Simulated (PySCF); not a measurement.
Molecule: `InChI=1S/C3H5Br/c4-3-1-2-3/h3H,1-2H2`.

Mapped SMILES: `[Br:1][CH:2]1[CH2:3][CH2:4]1`; H(Xn) means a hydrogen on atom n. Ha(C3), Ha(C4) are cis to Br1 on the ring; Hb(C3), Hb(C4) are trans to Br1 on the ring.

Geometry PBE0-D3(BJ)/def2-SVP throughout; GIAO in PySCF, gas phase, one conformer, non-relativistic; equivalent atoms averaged; basis pcSseg-2.

(1) How do the absolute shieldings σ depend on the functional? (ppm; last column core-seconds on shared hosts with different chips, so compare them loosely; the GGAs took longer than the global hybrids here, which isn't the general rule, and the cause wasn't traced)

(2) Which nucleus moves most, in ppm?

Answers

(1) 
```
functional                    kind     Br1     C2  C3/C4  H(C2)  Hb(C3)/Hb(C4)  Ha(C3)/Ha(C4)  core-s
        HF            Hartree–Fock  2385.7  170.9  182.5  29.26          30.81          30.91      14
       LDA                     LDA  2100.6  147.4  167.3  27.89          29.85          30.05      27
       PBE                     GGA  2126.0  148.0  166.6  28.39          30.26          30.47      35
      BLYP                     GGA  2077.8  142.8  161.8  28.59          30.44          30.68      36
      BP86                     GGA  2124.9  147.2  166.1  28.45          30.32          30.52      37
      OPBE                     GGA  2192.1  153.0  172.1  28.38          30.31          30.44      36
       KT2                     GGA  2163.9  153.4  170.5  28.37          30.26          30.52      35
       KT3                     GGA  2162.8  151.6  169.5  28.55          30.43          30.65      33
     B97-D                     GGA  2117.2  146.5  166.3  28.57          30.48          30.66      33
     B3LYP           global hybrid  2149.7  149.2  166.7  28.68          30.47          30.66      27
      PBE0           global hybrid  2211.0  155.4  172.2  28.56          30.35          30.50      29
  mPW1PW91           global hybrid  2207.4  154.4  171.5  28.61          30.40          30.54      30
      WP04           global hybrid  2098.4  137.5  158.8  28.92          30.69          30.78      18
     B97-2           global hybrid  2198.0  153.9  171.5  28.66          30.46          30.61      26
 BHandHLYP           global hybrid  2242.4  157.8  173.1  28.85          30.54          30.69      28
 CAM-B3LYP  range-separated hybrid  2178.9  155.4  170.6  28.73          30.41          30.58      39
   wB97X-D  range-separated hybrid  2206.9  157.3  172.1  28.81          30.46          30.60      36
   LC-wPBE  range-separated hybrid  2241.0  163.7  176.4  28.85          30.40          30.50      53
```

(2) Br1 (bromine bonded to C): from 2077.8 ppm with BLYP to 2385.7 ppm with HF. The smallest spread is 0.86 ppm, at Ha(C3)/Ha(C4). Proton shifts span only some 12 ppm, so a few tenths of a ppm matter as much there as several ppm in carbon.

Relativistic effects, spin–orbit coupling among them, are left out; they matter for Br and for the light atoms bonded to it.

Hardware used for the timed runs behind this: one thread of Intel Xeon Platinum 8488C (where recorded). Some machines were shared with other jobs.
